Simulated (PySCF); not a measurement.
Order these species by their calculated properties.

All species are isolated and taken at one optimised geometry, non-relativistic unless stated. Electronic properties by PySCF.

The conformers computed, where there is a choice (atom-mapped SMILES and torsion angles):
- `[CH3:1][NH:2][SiH2:3][C@H:4]([F:5])[CH2:6][SiH3:7]`: C1–N2–Si3–C4 -55°, N2–Si3–C4–F5 73°, Si3–C4–C6–Si7 176°
- `[CH3:1]/[C:2]([C:3]#[C:4][C:5]#[N:6])=[CH:7]\[C:8]([F:9])([F:10])[F:11]`: C2–C7–C8–F9 -177°
- `[O:1]=[S:2](=[O:3])([OH:4])[C@@H:5]1[CH2:6][C@H:7]1[F:8]`: O1–S2–C5–C6 -79°, H–O4–S2–O1 -16°
- `[CH2:1]=[C:2]([CH3:3])[P@@:4](=[O:5])([OH:6])[c:7]1[cH:8][cH:9][o:10][cH:11]1`: C1–C2–P4–O5 9°, C2–P4–C7–C8 -72°, H–O6–P4–C2 -137°
- `[CH2:1]=[CH:2][S:3][CH2:4][O:5][Si:6]([CH3:7])([CH3:8])[CH3:9]`: C1–C2–S3–C4 -8°, C2–S3–C4–O5 67°, S3–C4–O5–Si6 60°, C4–O5–Si6–C7 51°
- `[CH3:1][CH2:2][C:3]([CH3:4])([CH3:5])[SiH:6]1[NH:7][SiH2:8][NH:9]1`: C1–C2–C3–C4 67°, C2–C3–Si6–N7 86°
- `[CH:1]#[C:2][P@:3](=[O:4])([CH2:5][CH3:6])[CH2:7][SiH3:8]`: C2–P3–C5–C6 -60°, C2–P3–C7–Si8 173°
- `[CH3:1][c:2]1[cH:3][cH:4][cH:5][c:6]([P:7](=[O:8])([OH:9])[OH:10])[cH:11]1`: C5–C6–P7–O8 178°, H–O9–P7–C6 110°, H–O10–P7–C6 -147°
- `[CH2:1]=[C:2]1[CH:3]=[CH:4][CH:5]=[C:6]([C:7](=[O:8])[OH:9])[CH:10]=[CH:11]1`: C5–C6–C7–O8 -179°, H–O9–C7–C6 180°

The conformers of `C[P@@]1(=O)CCC=C1[SiH3]` aren't listed.

Question: Rank by smallest rotational constant, lowest first (GFN2-xTB).
A. `CN[SiH2][C@H](F)C[SiH3]`
B. `C=C(C)[P@@](=O)(O)C1=COC=C1`
C. `C/C(C#CC#N)=C\C(F)(F)F`
D. `O=S(=O)(O)[C@@H]1C[C@H]1F`
E. `C=P(C)(C)C`

Answer: C (0.388 GHz), B (0.657 GHz), A (0.828 GHz), D (1.120 GHz), E (3.179 GHz).

Question: Rank by dipole moment, lowest first (PBE0/pcSseg-1 at GFN2-xTB geometries).
A. `C#C[P@](=O)(CC)C[SiH3]`
B. `C=C(C)[P@@](=O)(O)c1ccoc1`
C. `CP(=C)(C)C`
D. `C/C(C#CC#N)=C\C(F)(F)F`
E. `[SiH2]1N[SiH](N1)C(C)(C)CC`
F. `O([Si](C)(C)C)CSC=C`
G. `F[C@H]1[C@H](S(=O)(O)=O)C1`

Answer: E (0.31 D), F (0.66 D), D (2.40 D), B (2.93 D), C (3.30 D), G (3.49 D), A (4.12 D).

Question: Rank by HOMO energy, lowest first (PBE0/pcSseg-1 at GFN2-xTB geometries).
A. `Cc1cccc(P(=O)(O)O)c1`
B. `C(/C(=C/C(F)(F)F)C)#CC#N`
C. `C=C(C)[P@@](=O)(O)C1=COC=C1`
D. `C=C1C=CC=C(C(=O)O)C=C1`
E. `C#C[P@](=O)(CC)C[SiH3]`
F. `O=S(=O)(O)[C@@H]1C[C@H]1F`
G. `C=CSCO[Si](C)(C)C`

Answer: F (-8.83 eV), B (-8.26 eV), E (-7.69 eV), A (-7.38 eV), C (-7.09 eV), G (-6.39 eV), D (-5.93 eV).

By how much do the two ends of that ranking differ?

By 2.90 eV, between `C=C1C=CC=C(C(=O)O)C=C1` and `O=S(=O)(O)[C@@H]1C[C@H]1F`.

Question: Rank by HOMO–LUMO gap, highest first (PBE0/pcSseg-1 at GFN2-xTB geometries).
A. `Cc1cccc(P(=O)(O)O)c1`
B. `CN[SiH2][C@H](F)C[SiH3]`
C. `C=P(C)(C)C`
D. `CCC(C)(C)[SiH]1N[SiH2]N1`
E. `C1CC=C([P@@]1(=O)C)[SiH3]`

Answer: B (7.46 eV), D (6.88 eV), E (6.65 eV), A (6.50 eV), C (6.02 eV).

By how much do the two ends of that ranking differ?

By 1.44 eV, between `CN[SiH2][C@H](F)C[SiH3]` and `C=P(C)(C)C`.

Time and hardware: 11 timed runs behind this (PBE0/pcSseg-1 NMR shielding; inputs of 13 to 25 atoms) took 12 to 96 s of wall time each (median 51 s), on one thread of Arm Neoverse V1 or Arm Neoverse V2 (where recorded). Some hosts were shared, so the times are rough.
